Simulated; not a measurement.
`F[SiH]([SiH3])S` + silanol → `F[SiH]([SiH3])O[SiH3]` + H₂S at 700 K and 1 bar (ligand exchange at the Si–S bond).

Computed with an electronic-structure code on PBE0-D4/def2-TZVP structures; ΔE is electronic, products minus reactants. CBS: MP2 limit from def2 TZ/QZ plus the TZ coupled-cluster correction, frozen cores. This one scheme is used for every species. Each species was taken in one conformer, which may not be the lowest.

| species | CCSD(T)/CBS energy (Eh) | H − E (kJ/mol) | S (J/(mol·K)) |
| --- | --- | --- | --- |
| `F[SiH]([SiH3])S` | -1078.81755 | 199.4 | 469.0 |
| `O[SiH3]` | -366.69042 | 144.6 | 321.7 |
| `F[SiH]([SiH3])O[SiH3]` | -1046.55730 | 273.9 | 559.2 |
| H₂S | -398.97279 | 64.8 | 236.9 |

H − E and S are ideal-gas, rigid-rotor, harmonic terms from PBE0-D4/def2-TZVP, for one conformer and one mirror image of each species. 1 Eh = 2625.50 kJ/mol, R = 8.31446 J/(mol·K).

Q: By hand: ΔE, ΔH, ΔS and ΔG.

A: ΔE = (-1046.55730) + (-398.97279) − (-1078.81755) − (-366.69042) = -0.02212 Eh = -58.1 kJ/mol. Δ(H − E) = 273.9 + 64.8 − 199.4 − 144.6 = -5.3, so ΔH = -63.4 kJ/mol. ΔS = 559.2 + 236.9 − 469.0 − 321.7 = 5.4 J/(mol·K). ΔG = -63.4 − 700 × (5.4)/1000 = -67.2 kJ/mol.

Q: By hand: the equilibrium constant, and the temperature at which ΔG would vanish if ΔH and ΔS stayed fixed.

A: log₁₀ K = −ΔG/(RT ln 10) = 5.0. ΔH and −TΔS have one sign here, so there is no such temperature.

The number of gas molecules stays the same, so ΔS is small and ΔH decides. A doubt of 5 kJ/mol in ΔE shifts log₁₀ K by 0.4 here. Other conformers and mirror images would add mixing entropy, several J/(mol·K) or more a flexible species. Modes under 60 cm⁻¹, often nearly free rotors, make the harmonic entropy too high. These are equilibria of isolated gas molecules and say nothing of rates. Largest T1 diagnostic: 0.013 (customary marks: 0.02 for closed shells, 0.045 for open ones).

ΔS is within the doubt of such terms, so its sign, and with it that verdict, could turn.

Wall-clock times of runs on species here (3 to 12 atoms): PBE0-D4/def2-TZVP relaxation (4 runs), 0.6 to 78 s each; PBE0-D4/def2-TZVP vibrational analysis (4 runs), 2.9 s to 3.5 min each. They ran on 2 to 4 threads of Arm Neoverse V1 or Intel Xeon at 2.8 GHz (where recorded). Some hosts were shared with other jobs. The program was a development build.
